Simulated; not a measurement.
The numbers below are computed, except where a source is named.
All-electron atom: Bk+ in [Rn] 5f9 7s1 (the NIST ground configuration). Level of theory: Dirac Kohn-Sham, XLYP, spin-unpolarised, spherical densities, point nucleus; open shells fill j = l - 1/2 first (a radial shooting solver on a logarithmic mesh with Libxc functionals).

Unscreened Slater integrals over Kohn-Sham orbitals (eV). Large and small components are both included.

\begin{tabular}{lr}
integral & value \\ \hline
F0(5f7/2,5f7/2) & 19.685 \\
F2(5f7/2,5f7/2) & 9.5022 \\
F4(5f7/2,5f7/2) & 6.1254 \\
F6(5f7/2,5f7/2) & 4.4708 \\
F0(5f7/2,7s1/2) & 8.4992 \\
G3(5f7/2,7s1/2) & 0.56839 \\
F0(5f7/2,5f5/2) & 20.061 \\
F2(5f7/2,5f5/2) & 9.7087 \\
F4(5f7/2,5f5/2) & 6.2668 \\
G2(5f7/2,5f5/2) & 9.6944 \\
G4(5f7/2,5f5/2) & 6.2596 \\
G6(5f7/2,5f5/2) & 4.5720 \\
F0(5f7/2,6p3/2) & 15.618 \\
F2(5f7/2,6p3/2) & 6.7645 \\
G2(5f7/2,6p3/2) & 4.5424 \\
G4(5f7/2,6p3/2) & 3.3002 \\
F0(7s1/2,7s1/2) & 6.7513 \\
F0(7s1/2,5f5/2) & 8.5312 \\
G3(7s1/2,5f5/2) & 0.51683 \\
F0(7s1/2,6p3/2) & 8.2311 \\
G1(7s1/2,6p3/2) & 1.0592 \\
F0(5f5/2,5f5/2) & 20.454 \\
F2(5f5/2,5f5/2) & 9.9351 \\
F4(5f5/2,5f5/2) & 6.4237 \\
F0(5f5/2,6p3/2) & 15.796 \\
F2(5f5/2,6p3/2) & 6.7250 \\
G2(5f5/2,6p3/2) & 4.3584 \\
G4(5f5/2,6p3/2) & 3.1918 \\
F0(6p3/2,6p3/2) & 13.878 \\
F2(6p3/2,6p3/2) & 7.5402 \\
\end{tabular}

Run time: the run behind this took 0.21 s on one thread (processor not recorded).
